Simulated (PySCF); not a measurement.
Isomers of C5H10O3Si.

All values: CAM-B3LYP/def2-SVPD (PySCF) at PBE0-D3(BJ)/def2-SVP geometries, gas phase, one conformer each. Core orbitals are frozen in the response; Δα² is half the sum of the squared differences of the principal polarisabilities.

(1) Rank by HOMO energy, lowest first.
A. `[CH2:1]=[CH:2][CH2:3][O:4][SiH2:5][O:6][C:7]([CH3:8])=[O:9]` with C1–C2–C3–O4 131°, C2–C3–O4–Si5 167°, C3–O4–Si5–O6 -163°, O4–Si5–O6–C7 -179°, Si5–O6–C7–C8 179°
B. `[CH:1]#[C:2][Si@@H:3]([O:4][CH3:5])[O:6][CH2:7][O:8][CH3:9]` with C2–Si3–O4–C5 -35°, C2–Si3–O6–C7 -39°, Si3–O6–C7–O8 -51°, O6–C7–O8–C9 -68°
C. `[CH3:1][C:2](=[O:3])[O:4][Si@@H:5]1[CH2:6][CH2:7][CH2:8][O:9]1` with C1–C2–O4–Si5 -178°, C2–O4–Si5–C6 -71°, O4–Si5–C6–C7 -123°, Si5–C6–C7–C8 31°, C6–C7–C8–O9 -40°, C7–C8–O9–Si5 30°
D. `[CH2:1]=[CH:2][CH2:3][Si:4]1([OH:5])[O:6][CH2:7][CH2:8][O:9]1` with C1–C2–C3–Si4 -96°, C2–C3–Si4–O5 -173°, C3–Si4–O5–H -173°, C3–Si4–O6–C7 -104°, Si4–O6–C7–C8 -28°, O6–C7–C8–O9 33°, C7–C8–O9–Si4 -24°

(2) Rank by vertical ionisation energy (ΔSCF), highest first.
A. `[CH:1]#[C:2][Si@@H:3]([O:4][CH3:5])[O:6][CH2:7][O:8][CH3:9]` with C2–Si3–O4–C5 -35°, C2–Si3–O6–C7 -39°, Si3–O6–C7–O8 -51°, O6–C7–O8–C9 -68°
B. `[CH3:1][C:2]#[C:3][Si:4]([OH:5])([OH:6])[O:7][CH2:8][CH3:9]` with C3–Si4–O5–H 52°, C3–Si4–O6–H 65°, C3–Si4–O7–C8 53°, Si4–O7–C8–C9 -165°
C. `[CH2:1]=[CH:2][CH2:3][Si:4]1([OH:5])[O:6][CH2:7][CH2:8][O:9]1` with C1–C2–C3–Si4 -96°, C2–C3–Si4–O5 -173°, C3–Si4–O5–H -173°, C3–Si4–O6–C7 -104°, Si4–O6–C7–C8 -28°, O6–C7–C8–O9 33°, C7–C8–O9–Si4 -24°
D. `[CH3:1][C:2](=[O:3])[O:4][Si@@H:5]1[CH2:6][CH2:7][CH2:8][O:9]1` with C1–C2–O4–Si5 -178°, C2–O4–Si5–C6 -71°, O4–Si5–C6–C7 -123°, Si5–C6–C7–C8 31°, C6–C7–C8–O9 -40°, C7–C8–O9–Si5 30°

(3) Rank by HOMO–LUMO gap, lowest first.
A. `[CH3:1][C:2]#[C:3][Si:4]([OH:5])([OH:6])[O:7][CH2:8][CH3:9]` with C3–Si4–O5–H 52°, C3–Si4–O6–H 65°, C3–Si4–O7–C8 53°, Si4–O7–C8–C9 -165°
B. `[CH2:1]=[CH:2][CH2:3][Si:4]1([OH:5])[O:6][CH2:7][CH2:8][O:9]1` with C1–C2–C3–Si4 -96°, C2–C3–Si4–O5 -173°, C3–Si4–O5–H -173°, C3–Si4–O6–C7 -104°, Si4–O6–C7–C8 -28°, O6–C7–C8–O9 33°, C7–C8–O9–Si4 -24°
C. `[CH3:1][C:2](=[O:3])[O:4][Si@@H:5]1[CH2:6][CH2:7][CH2:8][O:9]1` with C1–C2–O4–Si5 -178°, C2–O4–Si5–C6 -71°, O4–Si5–C6–C7 -123°, Si5–C6–C7–C8 31°, C6–C7–C8–O9 -40°, C7–C8–O9–Si5 30°
D. `[CH:1]#[C:2][Si@@H:3]([O:4][CH3:5])[O:6][CH2:7][O:8][CH3:9]` with C2–Si3–O4–C5 -35°, C2–Si3–O6–C7 -39°, Si3–O6–C7–O8 -51°, O6–C7–O8–C9 -68°
E. `[CH2:1]=[CH:2][Si:3]1([O:4][CH3:5])[O:6][CH2:7][CH2:8][O:9]1` with C1–C2–Si3–O4 -124°, C2–Si3–O4–C5 39°, C2–Si3–O6–C7 -129°, Si3–O6–C7–C8 27°, O6–C7–C8–O9 -32°, C7–C8–O9–Si3 23°

## Answers

(1) C (-9.52 eV), B (-9.39 eV), A (-9.12 eV), D (-8.57 eV).

(2) D (10.27 eV), A (10.13 eV), B (9.95 eV), C (9.36 eV).

(3) B (9.35 eV), E (9.68 eV), A (9.95 eV), D (10.18 eV), C (10.55 eV).

All values together:

| SMILES | μ (D) | HOMO (eV) | LUMO (eV) | α (Å³) | Δα (Å³) | ΔSCF removal energy (eV) |
| --- | --- | --- | --- | --- | --- | --- |
| CC(=O)O[Si@@H]1CCCO1 | 1.71 | -9.52 | 1.03 | 13.23 | 3.62 | 10.27 |
| C=CCO[SiH2]OC(C)=O | 1.51 | -9.12 | 0.97 | 14.37 | 6.52 | 9.97 |
| CC#C[Si](O)(O)OCC | 3.60 | -9.18 | 0.76 | 14.07 | 4.91 | 9.95 |
| C=CC[Si]1(O)OCCO1 | 1.62 | -8.57 | 0.79 | 13.22 | 2.85 | 9.36 |
| C#C[Si@@H](OC)OCOC | 1.24 | -9.39 | 0.79 | 13.82 | 2.54 | 10.13 |
| C=C[Si]1(OC)OCCO1 | 1.27 | -9.20 | 0.49 | 13.26 | 2.94 | 9.93 |

Conformers: `[CH3:1][C:2](=[O:3])[O:4][Si@@H:5]1[CH2:6][CH2:7][CH2:8][O:9]1` with C1–C2–O4–Si5 -178°, C2–O4–Si5–C6 -71°, O4–Si5–C6–C7 -123°, Si5–C6–C7–C8 31°, C6–C7–C8–O9 -40°, C7–C8–O9–Si5 30°; `[CH2:1]=[CH:2][CH2:3][O:4][SiH2:5][O:6][C:7]([CH3:8])=[O:9]` with C1–C2–C3–O4 131°, C2–C3–O4–Si5 167°, C3–O4–Si5–O6 -163°, O4–Si5–O6–C7 -179°, Si5–O6–C7–C8 179°; `[CH3:1][C:2]#[C:3][Si:4]([OH:5])([OH:6])[O:7][CH2:8][CH3:9]` with C3–Si4–O5–H 52°, C3–Si4–O6–H 65°, C3–Si4–O7–C8 53°, Si4–O7–C8–C9 -165°; `[CH2:1]=[CH:2][CH2:3][Si:4]1([OH:5])[O:6][CH2:7][CH2:8][O:9]1` with C1–C2–C3–Si4 -96°, C2–C3–Si4–O5 -173°, C3–Si4–O5–H -173°, C3–Si4–O6–C7 -104°, Si4–O6–C7–C8 -28°, O6–C7–C8–O9 33°, C7–C8–O9–Si4 -24°; `[CH:1]#[C:2][Si@@H:3]([O:4][CH3:5])[O:6][CH2:7][O:8][CH3:9]` with C2–Si3–O4–C5 -35°, C2–Si3–O6–C7 -39°, Si3–O6–C7–O8 -51°, O6–C7–O8–C9 -68°; `[CH2:1]=[CH:2][Si:3]1([O:4][CH3:5])[O:6][CH2:7][CH2:8][O:9]1` with C1–C2–Si3–O4 -124°, C2–Si3–O4–C5 39°, C2–Si3–O6–C7 -129°, Si3–O6–C7–C8 27°, O6–C7–C8–O9 -32°, C7–C8–O9–Si3 23°.

Problem. By how much does the ΔSCF value exceed −ε(HOMO) over the species that have both?

Solution. By 0.73 to 0.85 eV, 0.77 eV on average, over 6 species.

Time and hardware: 6 timed runs behind this (TDDFT CAM-B3LYP/def2-SVPD; inputs of 19 atoms) took 6.7 to 9.5 min of wall time each (median 8.7 min), on one thread of Arm Neoverse V1 or Arm Neoverse V2. The hosts were shared with other jobs, which can slow a run.
